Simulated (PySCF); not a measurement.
Constitutional and geometric isomers with formula C5H6. All species are isolated molecules in the gas phase. One relaxed conformer stands for each flexible species; it need not be the lowest. Strings in code marks are SMILES.

Method: B3LYP-D3(BJ)/def2-TZVP in PySCF. All candidates: neutral, multiplicity 1. B3LYP has the VWN-RPA correlation part, as in Gaussian. 

- LUMO: -0.58 eV
- HOMO: -6.64 eV
- HOMO–LUMO gap: 6.06 eV

Q: Name which member has these values.
A. `CC=C1C=C1`
B. `CC1=CC=C1`
C. `C=CC1C=C1` (C–C–C–C torsion 150°)
D. `C=C1C=CC1`

A: C, `C=CC1C=C1` (C–C–C–C torsion 150°). The others give `CC1=CC=C1`: -1.52 eV, -5.13 eV, 3.61 eV; `CC=C1C=C1`: -0.72 eV, -5.46 eV, 4.74 eV; `C=C1C=CC1`: -0.84 eV, -6.47 eV, 5.63 eV
